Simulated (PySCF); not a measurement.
Isomers of C3H11NOSi3, mass 161.015 u with the commonest isotopes. The calculation used PBE0-D3(BJ)/def2-SVP geometry optimisation, gas phase (PySCF 2.14.0). One conformer each, none proved a minimum here; rigid rotors.

Problem. Order these by radius of gyration √(Σ m r²/M), largest first.
A. `[CH:1]#[C:2][SiH2:3][N:4]([SiH3:5])[SiH2:6][O:7][CH3:8]` with C2–Si3–N4–Si5 122°, Si3–N4–Si6–O7 -20°, N4–Si6–O7–C8 133°
B. `[CH3:1][C:2]#[C:3][Si@@H:4]([OH:5])[N:6]([SiH3:7])[SiH3:8]` with C3–Si4–O5–H 53°, C3–Si4–N6–Si7 -6°
C. `[CH3:1][CH2:2][SiH2:3][Si@@H:4]([C:5]#[N:6])[O:7][SiH3:8]` with C1–C2–Si3–Si4 58°, C2–Si3–Si4–C5 39°, Si3–Si4–O7–Si8 -87°

Solution. C (2.508 Å), B (2.444 Å), A (2.262 Å).

Problem. Order these by out-of-plane moment Σ m c² = (Ia + Ib − Ic)/2, smallest first.
A. `[CH3:1][CH2:2][SiH2:3][Si@@H:4]([C:5]#[N:6])[O:7][SiH3:8]` with C1–C2–Si3–Si4 58°, C2–Si3–Si4–C5 39°, Si3–Si4–O7–Si8 -87°
B. `[CH:1]#[C:2][SiH2:3][N:4]([SiH3:5])[SiH2:6][O:7][CH3:8]` with C2–Si3–N4–Si5 122°, Si3–N4–Si6–O7 -20°, N4–Si6–O7–C8 133°
C. `[CH3:1][C:2]#[C:3][Si@@H:4]([OH:5])[N:6]([SiH3:7])[SiH3:8]` with C3–Si4–O5–H 53°, C3–Si4–N6–Si7 -6°

Solution. C (32.86 u·Å²), B (58.42 u·Å²), A (60.93 u·Å²).

Problem. Order these by dipole moment, smallest first.
A. `[CH3:1][CH2:2][SiH2:3][Si@@H:4]([C:5]#[N:6])[O:7][SiH3:8]` with C1–C2–Si3–Si4 58°, C2–Si3–Si4–C5 39°, Si3–Si4–O7–Si8 -87°
B. `[CH3:1][C:2]#[C:3][Si@@H:4]([OH:5])[N:6]([SiH3:7])[SiH3:8]` with C3–Si4–O5–H 53°, C3–Si4–N6–Si7 -6°
C. `[CH:1]#[C:2][SiH2:3][N:4]([SiH3:5])[SiH2:6][O:7][CH3:8]` with C2–Si3–N4–Si5 122°, Si3–N4–Si6–O7 -20°, N4–Si6–O7–C8 133°

Solution. C (1.77 D), A (2.70 D), B (2.94 D).

| SMILES | point group | Ia (u·Å²) | Ib (u·Å²) | Ic (u·Å²) | κ | μa (D) | μb (D) | μc (D) |
| --- | --- | --- | --- | --- | --- | --- | --- | --- |
| CC#C[Si@@H](O)N([SiH3])[SiH3] | C1 | 284.17 | 710.31 | 928.76 | -0.73 | 2.46 | 1.24 | 1.01 |
| C#C[SiH2]N([SiH3])[SiH2]OC | C1 | 346.20 | 536.12 | 765.47 | -0.29 | 1.39 | 0.35 | 1.03 |
| CC[SiH2][Si@@H](C#N)O[SiH3] | C1 | 275.37 | 798.70 | 952.22 | -0.84 | 0.62 | 2.58 | 0.51 |

Cost: 3 timed runs behind this (PBE0-D3(BJ)/def2-SVP geometry optimisation; inputs of 19 atoms) took 5.8 to 12 min of wall time each, on one thread of Arm Neoverse N1. The hosts were shared, so the times are rough.
